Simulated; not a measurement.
Consider the formal exchange of groups at the Al–S bond: `[AlH2][S][SnH3]` + `C#CC#CC` → `C#CC#[C][AlH2]` + `C[S][SnH3]`.

Computed with an electronic-structure code on PBE0-D4/def2-TZVP structures; ΔE is electronic, products minus reactants. CCSD(T)/CBS is the MP2 limit (def2-TZVPP, def2-QZVPP) plus CCSD(T) − MP2 in def2-TZVPP, frozen cores. Functionals use def2-TZVPP. Elements past krypton have def2 core potentials. For Sn outer-core shells are correlated without core-valence functions, which leaves a few kJ/mol of doubt a bond.

```
          species  CAM-B3LYP-D4 energy (Eh)
`[AlH2][S][SnH3]`                -857.98002
        `C#CC#CC`                -192.77275
 `C#CC#[C][AlH2]`                -396.50814
     `C[S][SnH3]`                -654.20448
```

Task: Work out ΔE.

Result: ΔE = (-396.50814) + (-654.20448) − (-857.98002) − (-192.77275) = 0.04015 Eh = +1.09 eV. CCSD(T)/CBS gives +1.07 eV.

Largest T1 diagnostic among the species: 0.014.

At CCSD(T), def2-SVP lies +0.10 eV from the extrapolated value and def2-TZVPP −0.02 eV. From PBE to PBE0 (25 % exact exchange), in def2-TZVPP and without D4, ΔE moves by +0.05 eV.

Wall-clock times of runs on species here (8 to 9 atoms): PBE0-D4/def2-TZVPP single point (4 runs), 2.8 to 4.7 s each; PBE0-D4/def2-TZVP vibrational analysis (4 runs), 1.9 to 3.7 min each. They ran on 2 threads of various Arm Neoverse and Intel Xeon processors (where recorded). Some hosts were shared, and the program was a development build.
